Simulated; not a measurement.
Reaction (cleavage of the Al–Si bond): `CB(F)[SiH2][AlH2]` + HBr → `[AlH2][Br]` + `CB(F)[SiH3]`

Program: an electronic-structure code. Geometries: PBE0-D4/def2-TZVP. ΔE: electronic, gas phase. CBS: MP2 limit from def2 TZ/QZ plus the TZ coupled-cluster correction, frozen cores. DFT in def2-TZVPP. B3LYP here is the variant with VWN-RPA as its local correlation; programs differ in this. For Br outer-core shells are correlated without core-valence functions, which leaves a few kJ/mol of doubt a bond. Scalar relativity is left out up to krypton. One conformer a species, not always the lowest.

CCSD(T)/CBS gives -155.5 kJ/mol.

(1) Another level gave -155.8 kJ/mol. Which?
A. r2SCAN-D4/def2-TZVPP
B. B3LYP/def2-TZVPP
C. PBE0-D4/def2-TZVPP
D. MP2/def2-TZVPP

Largest T1 diagnostic among the species: 0.014.

Answers

(1) B. B3LYP -155.8, r2SCAN-D4 -150.0, MP2/def2-TZVPP -162.1, PBE0-D4 -142.3 kJ/mol.

From PBE to PBE0 (25 % exact exchange), in def2-TZVPP and without D4, ΔE moves by −8.6 kJ/mol. The D4 term adds +3.9 kJ/mol with B3LYP and +2.5 kJ/mol with PBE0; it sums over pairs of atoms, weighted by their polarisabilities, and B3LYP, whose exchange is more repulsive, gets the larger term.

CCSD(T)/CBS has its own doubt, a few kJ/mol and more with outer-core shells, so smaller differences from it don't rank the levels.

Wall-clock times of runs on species here (2 to 12 atoms): PBE0-D4/def2-TZVPP single point (4 runs), 0.5 to 3.4 s each; CCSD(T)/def2-TZVPP single point (4 runs), 0.89 s to 2.4 min each. They ran on 2 to 4 threads of AMD EPYC 7R13 or Arm Neoverse V2 (where recorded). Some hosts were shared, so the times are rough. The program was a development build.
